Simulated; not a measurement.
All-electron atom: Ts51+ in [Kr] 4d10 4f14 5s2 5p4 (not the ground configuration). All-electron calculation, Dirac Kohn-Sham, PBE, spin-unpolarised, spherical densities, finite nucleus; open shells fill j = l - 1/2 first; Fermi nuclear charge, rms radius 6.13 fm (estimated from 0.836 A^(1/3) + 0.57 fm). Program: a radial shooting solver on a logarithmic mesh with Libxc functionals.

Normalised radial functions P(r) = r R(r) (large component), r in bohr:

```
   r/bohr * 4d3/2, o 4f7/2, + 5p3/2 (the largest magnitude, 2.29, reaches the edge; | marks zero, & curves that meet)
  0.00156                             &
 0.002031                             &
 0.002624                             &+
 0.003389                             &+
 0.004413                             &+
 0.005701                             & +
 0.007364                             o* +
 0.009513                             o*  +
  0.01239                             o *  +
    0.016                             o  *   +
  0.02067                             o    *  +
  0.02691                             o      +*
  0.03477                             |o   +     *
  0.04491                             + o            *
  0.05801                        +    |    o           *
  0.07554                   +         |       o       *
  0.09758                    +        |       *     o
    0.126                        *   +|                   o
   0.1641          *                  |         +              o
    0.212  *                          |            +            o
   0.2739    *                        |  +                  o
   0.3538              *+             |             o
   0.4606       +               *     |     o
    0.595              +             *| o
   0.7686                       +     &
    1.001                            +&
    1.293                             &
```

4d3/2: eigenvalue -3843.8 eV, 1 radial node at r = 0.116 bohr, <r> = 0.237 bohr, 90 % of the charge inside 0.350 bohr. 4f7/2: eigenvalue -3123.8 eV, 0 radial nodes, <r> = 0.231 bohr, 90 % of the charge inside 0.346 bohr. 5p3/2: eigenvalue -2276.0 eV, 3 radial nodes at r = 0.0459, 0.128, 0.286 bohr, <r> = 0.453 bohr, 90 % of the charge inside 0.632 bohr.

Cost: the run behind this needed 0.22 s of wall time on one thread (processor not recorded).
